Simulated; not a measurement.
Consider the formal exchange of groups at the Si–Si bond: `C=C1[Se][SiH]1[SiH3]` + `F[CH]([AlH2])[SiH3]` → `F[CH]([SiH3])[AlH][SiH3]` + `C=C1[SiH2][Se]1`.

Program: an electronic-structure code. Geometries: PBE0-D4/def2-TZVP. ΔE: electronic, gas phase. CCSD(T)/CBS adds triple-zeta CCSD(T) − MP2 to the extrapolated MP2 energy (def2 sets, frozen cores). DFT in def2-TZVPP. B3LYP here is the variant with VWN-RPA as its local correlation; programs differ in this. For Se outer-core shells are correlated without core-valence functions, which leaves a few kJ/mol of doubt a bond. Scalar relativity is left out up to krypton. One conformer a species, not always the lowest.

`C=C1[Se][SiH]1[SiH3]`:

Z-matrix (Å, degrees):
```
Si
Si 1 2.329
C 1 1.817 2 119.0
Se 1 2.267 2 116.2 3 -63.3
H 1 1.485 2 117.3 3 152.0
H 2 1.488 1 110.5 3 -96.2
H 2 1.486 1 109.6 3 143.9
H 2 1.484 1 107.9 3 24.0
C 3 1.321 1 152.4 2 76.2
H 9 1.085 3 120.0 1 0.5
H 9 1.085 3 122.7 1 -179.7
```

`F[CH]([AlH2])[SiH3]`:

Cartesian coordinates in Å:
```
F 1.098 1.170 -1.147
C 0.197 0.729 -0.152
Al -1.543 0.231 -0.952
Si 1.011 -0.655 0.845
H 0.042 1.566 0.547
H -1.712 0.216 -2.524
H -2.717 -0.160 0.041
H 1.166 -1.874 0.005
H 2.347 -0.249 1.351
H 0.111 -0.974 1.986
```

`F[CH]([SiH3])[AlH][SiH3]`:

Z-matrix (Å, degrees):
```
C
Si 1 1.890
Al 1 1.980 2 112.2
F 1 1.410 2 109.6 3 -125.2
H 1 1.102 2 106.4 3 118.7
H 2 1.486 1 111.9 3 177.8
H 2 1.489 1 107.2 3 -61.6
H 2 1.488 1 110.3 3 56.3
Si 3 2.457 1 115.9 2 55.6
H 3 1.585 1 119.5 2 -121.6
H 9 1.493 3 109.5 1 -84.5
H 9 1.490 3 113.2 1 155.6
H 9 1.491 3 111.5 1 33.8
```

`C=C1[SiH2][Se]1`:

Z-matrix (Å, degrees):
```
Si
C 1 1.809
Se 1 2.250 2 56.2
H 1 1.480 2 119.9 3 106.1
H 1 1.480 2 119.9 3 -106.1
C 2 1.321 1 153.5 3 180.0
H 6 1.085 2 122.8 1 -180.0
H 6 1.085 2 120.0 1 0.0
```

Question: Is it downhill or uphill in electronic energy at CCSD(T)/CBS, and by how much? (Best estimate.)

Answer: Computed: Nearly level: ΔE = +0.6 kcal/mol.

Question: What do these levels give: PBE-D4, B3LYP-D4, ωB97M-V, B3LYP, HF/def2-TZVPP, MP2/def2-TZVPP, CCSD(T)/def2-TZVPP, HF/def2-QZVPP, MP2/def2-QZVPP, HF/CBS(def2), MP2/CBS(def2), CCSD/CBS(def2)? (An estimate is asked.)

Answer: The calculation gave: PBE-D4 0.2, B3LYP-D4 1.0, ωB97M-V 0.7, B3LYP 0.4, HF/def2-TZVPP 0.6, MP2/def2-TZVPP 1.5, CCSD(T)/def2-TZVPP 0.3, HF/def2-QZVPP 0.7, MP2/def2-QZVPP 1.7, HF/CBS(def2) 0.7, MP2/CBS(def2) 1.8, CCSD/CBS(def2) 0.5 kcal/mol.

Largest T1 diagnostic among the species: 0.013.

Wall times of runs on species here (8 to 13 atoms): PBE-D4/def2-TZVPP single point (4 runs), 3.2 to 4.3 s each on 2 to 4 threads; B3LYP-D4/def2-TZVPP single point (4 runs), 6.5 to 8.5 s each on 2 to 4 threads; B97M-V/def2-TZVPP single point (2 runs), 14 to 18 s each on 2 threads; MP2/def2-QZVPP single point (4 runs), 26 to 40 s each on 2 to 4 threads; PBE0-D4/def2-TZVP relaxation (4 runs), 43 to 60 s each on 2 to 4 threads; PBE0-D4/def2-TZVP vibrational analysis (2 runs), 3 to 3.5 min each on 2 threads. They ran on Arm Neoverse V1 or Arm Neoverse V2. The hosts were shared, and the program was a development build.
